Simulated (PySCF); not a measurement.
Molecule: SMILES C=N[SiH2]OC, C2H7NOSi.

Mapped SMILES: `[CH2:1]=[N:2][SiH2:3][O:4][CH3:5]`. Each H is labelled by its parent atom. Ha(C1) is cis to Si3; Hb(C1) is trans to Si3.

Geometry PBE0-D3(BJ)/def2-SVP throughout; GIAO in PySCF, gas phase, one conformer, non-relativistic; equivalent atoms averaged; functional PBE0.

(1) How do the absolute shieldings σ depend on the basis set? (ppm; last column core-seconds on shared hosts with different chips, so compare them loosely)

(2) Which nucleus moves most, in ppm?

(3) Taking the largest basis, pcSseg-2 (285 functions), as the yardstick, rank the others by their worst heavy-atom deviation.

Answers

(1) 
```tsv
basis set	functions	C1	C5	N2	Si3	O4	Hb(C1)	Ha(C1)	H(Si3)	H(C5)	core-s
STO-3G	36	110.6	186.6	-15.4	541.4	424.8	24.56	25.30	29.41	30.73	2.7
6-31G	63	37.3	148.3	-130.2	428.9	326.2	23.36	23.22	27.04	28.57	5.4
pcSseg-0	63	11.7	136.6	-179.3	378.6	340.2	23.58	23.65	26.98	28.76	3.9
6-31G*	88	34.1	143.6	-107.2	415.7	315.8	23.59	23.53	26.65	28.18	7
def2-SVP	109	29.2	144.0	-125.9	435.9	321.2	23.07	23.00	26.39	27.70	8.1
cc-pVDZ	109	31.5	146.1	-121.0	436.0	321.8	22.75	22.66	26.35	27.53	8.1
pcSseg-1	127	10.0	131.1	-162.6	371.0	316.6	22.77	22.77	26.34	27.41	10
aug-cc-pVDZ	182	28.0	144.8	-122.8	428.3	320.2	22.47	22.38	26.12	27.51	18
6-311+G(2d,p)	185	14.3	134.6	-148.2	363.5	309.3	22.76	22.66	26.22	27.71	18
def2-TZVP	203	12.7	133.9	-152.4	353.4	309.3	22.77	22.63	26.18	27.73	21
cc-pVTZ	252	14.7	134.9	-149.3	373.0	313.9	22.62	22.50	26.20	27.54	26
IGLO-III	254	6.4	130.0	-163.4	369.3	308.6	22.63	22.55	26.15	27.57	27
pcSseg-2	285	5.1	129.6	-165.9	362.5	309.2	22.58	22.50	26.16	27.44	24
```

(2) Si3 (silicon bonded to N, O, 2 H): from 353.4 ppm with def2-TZVP to 541.4 ppm with STO-3G. The smallest spread is 2.09 ppm, at Hb(C1). Proton shifts span only some 12 ppm, so a few tenths of a ppm matter as much there as several ppm in carbon.

(3) IGLO-III 6.8 ppm (254 functions), pcSseg-1 8.5 ppm (127 functions), def2-TZVP 13.5 ppm (203 functions), cc-pVTZ 16.7 ppm (252 functions), 6-311+G(2d,p) 17.8 ppm (185 functions), pcSseg-0 31.0 ppm (63 functions), 6-31G* 58.8 ppm (88 functions), aug-cc-pVDZ 65.8 ppm (182 functions), 6-31G 66.4 ppm (63 functions), def2-SVP 73.4 ppm (109 functions), cc-pVDZ 73.5 ppm (109 functions), STO-3G 178.9 ppm (36 functions).

A small basis that lands close on one nucleus may do so by chance; judge by the trend and by all nuclei.
